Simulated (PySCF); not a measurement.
**SnAt⁺: input and log**

State: ¹Σ⁺ (singlet), closed shell.

An equivalent input (the run itself took its basis sets from the Basis Set Exchange, started from a PBE0 density and held the occupation σ 9α 9β, πx 5α 5β, πy 5α 5β, δx 2α 2β, δy 2α 2β):

```python
from pyscf import gto, scf, cc
mol = gto.M(atom='Sn 0 0 0; At 0 0 2.702', basis={'Sn': 'def2-SVP', 'At': 'def2-SVP'}, ecp={'Sn': 'def2-SVP', 'At': 'def2-SVP'},
            charge=1, spin=0, verbose=4, symmetry='C2v')
mf = scf.RHF(mol)
mf.irrep_nelec = {'A1': 22, 'A2': 4, 'B1': 10, 'B2': 10}
mf.conv_tol = 1e-9
mf.max_cycle = 60
mf.diis_space = 10
mf.kernel()
mycc = cc.CCSD(mf, frozen=[0, 1, 2, 3, 4, 5, 6, 7, 47, 48, 49, 50, 51])
mycc.run(conv_tol=1e-7, conv_tol_normt=1e-5, max_cycle=80, diis_space=8)
et = mycc.ccsd_t()
```

The SCF ended at -474.50569947 hartree. The coupled-cluster part of the log:

```
******** <class 'pyscf.cc.ccsd.CCSD'> ********
CC2 = 0
CCSD nocc = 15, nmo = 39
frozen orbitals [0, 1, 2, 3, 4, 5, 6, 7, 47, 48, 49, 50, 51]
max_cycle = 80
direct = 0
conv_tol = 1e-07
conv_tol_normt = 1e-05
diis_space = 8
diis_start_cycle = 0
diis_start_energy_diff = 1e+09
Init t2, MP2 energy = -474.68280615491  E_corr(MP2) -0.177106688067547
Init E_corr(CCSD) = -0.177106688067955
cycle = 1  E_corr(CCSD) = -0.183740004398071  dE = -0.00663331633  norm(t1,t2) = 0.0783652
cycle = 2  E_corr(CCSD) = -0.190947957686258  dE = -0.00720795329  norm(t1,t2) = 0.0279132
cycle = 3  E_corr(CCSD) = -0.191146686506959  dE = -0.000198728821  norm(t1,t2) = 0.0206637
cycle = 4  E_corr(CCSD) = -0.193144860878858  dE = -0.00199817437  norm(t1,t2) = 0.0102535
cycle = 5  E_corr(CCSD) = -0.192963597878007  dE = 0.000181263001  norm(t1,t2) = 0.00298172
cycle = 6  E_corr(CCSD) = -0.192935907672903  dE = 2.76902051e-05  norm(t1,t2) = 0.000742452
cycle = 7  E_corr(CCSD) = -0.192957041656334  dE = -2.11339834e-05  norm(t1,t2) = 0.000204936
cycle = 8  E_corr(CCSD) = -0.192957114105364  dE = -7.24490303e-08  norm(t1,t2) = 4.01489e-05
cycle = 9  E_corr(CCSD) = -0.192956268831657  dE = 8.45273707e-07  norm(t1,t2) = 1.35196e-05
cycle = 10  E_corr(CCSD) = -0.192956461351646  dE = -1.92519989e-07  norm(t1,t2) = 3.43898e-06
cycle = 11  E_corr(CCSD) = -0.192956449215518  dE = 1.21361283e-08  norm(t1,t2) = 9.48085e-07
CCSD converged
E(CCSD) = -474.6986559160576  E_corr = -0.1929564492155175
CCSD(T) correction = -0.00834359306334598
```

T1 diagnostic 0.019, D1 0.071, 30 electrons correlated, 5 of the virtual orbitals (those above 20 hartree) left out.

Repeating this along the bond gives Re = 2.719 Å and ωe = 205 cm⁻¹.

A point of this curve took 1.2 CPU seconds beside 0.28 for the integrals, on AMD EPYC 7R13 (shared host).

Correlated steps freeze 8 core orbitals. Spin–orbit coupling is left out, which matters for elements this heavy, above all for dissociation energies.
